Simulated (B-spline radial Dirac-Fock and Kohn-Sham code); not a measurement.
Calculated with an atomic code on a B-spline grid, using ΔSCF Dirac-Fock with Breit, self-energy and vacuum polarisation, finite nucleus, configuration average. No correlation.

Q: An atom or ion in its tabulated ground configuration has these computed binding energies (the last is its least bound level). Which is it?

| level | binding energy (eV) |
| --- | --- |
| 1s | 20346.1 |
| 2s | 4521.5 |
| 2p | 4326.1 |

A: Zr³³⁺: Z = 40 with 7 electrons, [He] 2s2 2p3. The hydrogen-like estimate √(E/Ry) = 38.7 for the K level lies 1.3 below Z; the outermost level, at 4326.1 eV, fixes the charge.

Q: Identify the element and charge state from the binding energies below (tabulated ground configuration; the least bound level is included).

```
level  binding energy (eV)
   M3               6275.1
   N1               2656.5
   N2               2448.1
   N4               1699.2
   O4                666.4
   O5                647.1
   P1                495.6
```

A: No²²⁺: Z = 102 with 80 electrons, [Xe] 4f14 5d10 6s2.

Q: An atom or ion in its tabulated ground configuration has these computed binding energies (the last is its least bound level). Which is it?

| level | binding energy (eV) |
| --- | --- |
| 2p1/2 | 37065.9 |
| 2p3/2 | 28769.6 |
| 3p1/2 | 12704.2 |
| 3d3/2 | 9956.1 |
| 3d5/2 | 9583.3 |
| 4p1/2 | 5978.4 |
| 4d | 4904.2 |

A: Bh⁶⁸⁺: Z = 107 with 39 electrons, [Kr] 4d3.
